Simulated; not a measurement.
Saddle point of CH10OSi2, singlet (CH₆OSi ([CH3][O][SiH3]) + SiH₄ → Si₂H₆ ([SiH3][SiH3]) + CH₄O ([CH3][OH]); bonds formed: Si1–Si8, O2–H7; bonds broken: Si1–O2, H7–Si8), PBE0-D4/def2-TZVP structure:

```xyz
14
angstrom
Si -0.8447 0.2430 0.9290
O 0.9016 -0.0092 0.4538
C 1.7009 -1.1313 0.8745
H -0.4649 0.0227 2.3651
H -1.5312 1.5606 0.9601
H -1.7134 -0.9059 0.5826
H 0.6240 0.1290 -0.5638
Si -0.8858 0.9117 -1.7750
H 2.7391 -0.9200 0.6282
H 1.3633 -2.0398 0.3735
H 1.5845 -1.2318 1.9518
H -2.3693 0.7088 -1.7602
H -0.4230 0.2789 -3.0575
H -0.6810 2.3835 -1.9619
```

Energies are electronic, without zero-point energy. Barriers and step energies count from the start structure reached by relaxing down the imaginary mode; all methods use the PBE0-D4 structures, on which another method's saddle can fall below an end. Basis: def2-TZVPP, with def2-QZVPP for the basis limit; cores frozen in the correlated methods. B3LYP uses VWN-RPA correlation. Extrapolation: Hartree–Fock as exp(−7.88 √X), correlation as X^−2.97.

```tsv
method	barrier (eV)	step energy (eV)
SPW92	1.734	0.598
PBE-D4	2.030	0.602
BLYP-D4	2.370	0.822
r2SCAN-D4	2.322	0.772
B97M-V	2.461	0.772
PBE0-D4	2.259	0.662
B3LYP-D4	2.532	0.854
r2SCAN0-D4	2.450	0.791
BHLYP-D4	2.808	0.931
CAM-B3LYP-D4	?	0.908
wB97X-V	2.604	0.815
wB97M-V	2.526	0.854
B2PLYP	2.627	0.898
PBE-QIDH	?	0.789
RPA on PBE	?	0.884
HF	3.425	1.085
MP2	2.619	0.927
CCSD	2.742	0.874
CCSD(T)	2.604	0.847
```

Problem. Fill in the withheld barriers. (An estimate is asked for; the value comes from the calculation.)

Solution. The calculation gives: CAM-B3LYP-D4 2.648; PBE-QIDH 2.495; RPA on PBE 2.646 eV. Each is the energy of the saddle less that of the start structure, by the same method.

For comparison, the barrier by CCSD(T) at an estimated basis limit (MP2 extrapolated from triple and quadruple zeta, plus CCSD(T) − MP2 in triple zeta) is 2.585 eV.

T1 diagnostic: at most 0.013.

Labels in which every atom is bracketed show which atoms are joined, not bond orders.

For scale, one of the runs: CCSD(T)/def2-TZVPP, 286 basis functions, launched by `dft run in.yaml --threads 8 --pin off --events-out ev --progress --plain --max-ram 19148MiB`. The run took 110 s on 8 CPU threads of an Arm Neoverse V1 (shared host), with 8.3 GiB of host memory at its peak.
